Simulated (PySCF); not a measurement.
The aim was a calculation of AsF$_{3}$, charge -1, doublet, geometry from GFN2-xTB (a state made from the parent by changing its charge; the spin is typed, not shown lowest) with WB97X/6-31G* in PySCF.

PySCF was given this input:
```python
from pyscf import gto, scf, dft

mol = gto.Mole()
mol.atom = '''
    F    -1.81709754   -0.89059814    0.07325721
    As    0.13359581   -0.30753965    0.03210749
    F     1.89596431    0.70904560   -0.05430292
    F    -0.56871808    1.30919791   -0.13668175
'''
mol.basis = '6-31g*'
mol.spin = 1
mol.verbose = 5
mol.build()

mf = dft.UKS(mol)
mf.xc = 'wb97x'
mf.kernel()
mf.analyze()
```

What the program printed (banner, timings and long lists left out):

```
Traceback (most recent call last):
  File "input.py", line 13, in <module>
  File "site-packages/pyscf/gto/mole.py", line 2604, in build
  File "site-packages/pyscf/gto/mole.py", line 2392, in nelec
RuntimeError: Electron number 60 and spin 1 are not consistent
Note mol.spin = 2S = Nalpha - Nbeta, not 2S+1
```

### Question
Diagnose this run.

### Answer
The charge was left out. The program stops before any SCF cycle: `RuntimeError: Electron number 60 and spin 1 are not consistent`. Mend: charge=-1.
```diff
 mol.basis = '6-31g*'
+mol.charge = -1
 mol.spin = 1
```
The mended run converges to -2535.12862 Eh.
